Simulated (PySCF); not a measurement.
Field gradients from PBE0/pcSseg-1 densities (PySCF, non-relativistic) at GFN2-xTB geometries, isolated species, one conformer each; χzz is the principal value of largest magnitude, with Q(14N) = 0.02044 b, Q(17O) = −0.0256 b, Q(33S) = −0.0678 b. GFN2-xTB bond lengths can be off by several hundredths of an ångström, more for odd bonds, and the gradients follow them. With a basis this small, the couplings can be 20 % off.

(1) Rank these 14N sites by the size of the quadrupole coupling, smallest first.
A. The ammonium nitrogen of `C#CC[N@H+](C)COC`
B. N6 (pyrrole-type nitrogen) in `[CH3:1][CH2:2][N:3]([CH3:4])[P-:5][n:6]1[cH:7][cH:8][cH:9][cH:10]1`
C. The nitrile nitrogen of `N#C[C@@]1(F)C(F)=C1CF`
D. N8 (C=N nitrogen) in `[CH3:1][CH2:2][N:3]1[CH2:4][C@H:5]([F:6])[CH:7]=[N:8]1`
E. The pyridine-type nitrogen of `[SiH3]CCc1nccs1`
F. The nitrile nitrogen of `N#C/C=C/C1=CC[SiH2]CO1`

(2) Rank these 17O sites by the size of the quadrupole coupling, smallest first.
A. The cyclic ether oxygen of `N#C/C=C/C1=CC[SiH2]CO1`
B. The furan-type oxygen of `C=Cc1cpc(Cl)o1`
C. The ether oxygen of `C#CC[N@H+](C)COC`
D. The furan-type oxygen of `N#C[C@@H]([SiH3])Cc1ccco1`
E. The silyl ether oxygen of `C#CC[Si@@H]1C[C@@H](C#N)CO1`

(3) These 33S couplings (χzz in MHz, η) are listed in rising order: (-28.83, 0.49); (-27.56, 0.58); (36.70, 0.88). Assign them to: the thiophene-type sulfur of `CN[SiH2]c1cccs1`; the sulfur bonded to C and Si of `N#C[C@H]1CC[SiH2]SC1`; the thiophene-type sulfur of `[SiH3]CCc1nccs1`.

Results:

(1) A (0.485 MHz), B (1.287 MHz), E (4.238 MHz), F (4.566 MHz), C (4.852 MHz), D (6.214 MHz).

(2) D (8.600 MHz), B (9.023 MHz), E (10.37 MHz), A (11.60 MHz), C (12.13 MHz).

(3) -28.83 MHz, η 0.49: the thiophene-type sulfur of `CN[SiH2]c1cccs1`; -27.56 MHz, η 0.58: the thiophene-type sulfur of `[SiH3]CCc1nccs1`; 36.70 MHz, η 0.88: the sulfur bonded to C and Si of `N#C[C@H]1CC[SiH2]SC1`.

All sites together:

| nucleus | site | Vzz (au) | η | χzz (MHz) |
| --- | --- | --- | --- | --- |
| 14N | the nitrile nitrogen of N#C[C@@]1(F)C(F)=C1CF | -1.010 | 0.15 | -4.852 |
| 14N | N8 (C=N nitrogen) in [CH3:1][CH2:2][N:3]1[CH2:4][C@H:5]([F:6])[CH:7]=[N:8]1 | -1.294 | 0.15 | -6.214 |
| 14N | the nitrile nitrogen of N#C/C=C/C1=CC[SiH2]CO1 | -0.951 | 0.07 | -4.566 |
| 14N | the ammonium nitrogen of C#CC[N@H+](C)COC | 0.101 | 0.46 | 0.485 |
| 14N | the pyridine-type nitrogen of [SiH3]CCc1nccs1 | -0.882 | 0.13 | -4.238 |
| 14N | N6 (pyrrole-type nitrogen) in [CH3:1][CH2:2][N:3]([CH3:4])[P-:5][n:6]1[cH:7][cH:8][cH:9][cH:10]1 | 0.268 | 0.84 | 1.287 |
| 17O | the silyl ether oxygen of C#CC[Si@@H]1C[C@@H](C#N)CO1 | 1.724 | 0.41 | -10.37 |
| 17O | the furan-type oxygen of N#C[C@@H]([SiH3])Cc1ccco1 | 1.430 | 0.03 | -8.600 |
| 17O | the furan-type oxygen of C=Cc1cpc(Cl)o1 | 1.500 | 0.05 | -9.023 |
| 17O | the cyclic ether oxygen of N#C/C=C/C1=CC[SiH2]CO1 | 1.928 | 0.74 | -11.60 |
| 17O | the ether oxygen of C#CC[N@H+](C)COC | 2.016 | 0.77 | -12.13 |
| 33S | the thiophene-type sulfur of CN[SiH2]c1cccs1 | 1.810 | 0.49 | -28.83 |
| 33S | the sulfur bonded to C and Si of N#C[C@H]1CC[SiH2]SC1 | -2.304 | 0.88 | 36.70 |
| 33S | the thiophene-type sulfur of [SiH3]CCc1nccs1 | 1.730 | 0.58 | -27.56 |

Run times: 11 timed runs behind this (PBE0/pcSseg-1 NMR shielding; inputs of 11 to 22 atoms) took 18 s to 2 min of wall time each (median 40 s), on one thread of various AMD EPYC, Arm Neoverse and Intel Xeon processors (where recorded). Some hosts were shared, so the times are rough.
